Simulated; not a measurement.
W II, 73 electrons, occupied as [Xe] 4f14 5d4 6s1 (the NIST ground configuration). Method: scalar-relativistic Kohn-Sham, PBE, spin-polarised, spherical densities, finite nucleus; open shells are filled with parallel spins first (spin-orbit coupling, left out, can overturn this in heavy ions); Fermi nuclear charge, rms radius 5.3658 fm; computed with a radial shooting solver on a logarithmic mesh with Libxc functionals.

Normalised radial functions P(r) = r R(r), r in bohr:

r,4f up
0.002652,0.0000
0.003087,0.0000
0.003594,0.0000
0.004184,0.0000
0.00487,0.0000
0.00567,0.0000
0.006601,0.0000
0.007623,0.0000
0.008874,0.0001
0.01033,0.0001
0.01203,0.0002
0.014,0.0003
0.0163,0.0005
0.01898,0.0009
0.02209,0.0015
0.02572,0.0025
0.02994,0.0043
0.03485,0.0072
0.04025,0.0116
0.04686,0.0190
0.05455,0.0307
0.06351,0.0486
0.07393,0.0756
0.08607,0.1151
0.1002,0.1711
0.1167,0.2477
0.1358,0.3482
0.1581,0.4738
0.1826,0.6139
0.2126,0.7775
0.2474,0.9447
0.2881,1.0985
0.3354,1.2195
0.3904,1.2895
0.4545,1.2972
0.5291,1.2417
0.616,1.1323
0.7171,0.9845
0.8348,0.8168
0.9641,0.6552
1.122,0.4948
1.307,0.3545
1.521,0.2400
1.771,0.1529
2.061,0.0910
2.4,0.0502
2.794,0.0254
3.252,0.0115
3.786,0.0046
4.373,0.0017
5.091,0.0005
5.926,0.0001
6.899,0.0000
8.032,0.0000
9.35,0.0000

4f up: eigenvalue -40.468 eV, 0 radial nodes, <r> = 0.610 bohr, 90 % of the charge inside 1.01 bohr.

Cost: the calculation behind this took 0.4 s (wall time) on one thread of Arm Neoverse N1. The host was shared, so the time is rough.
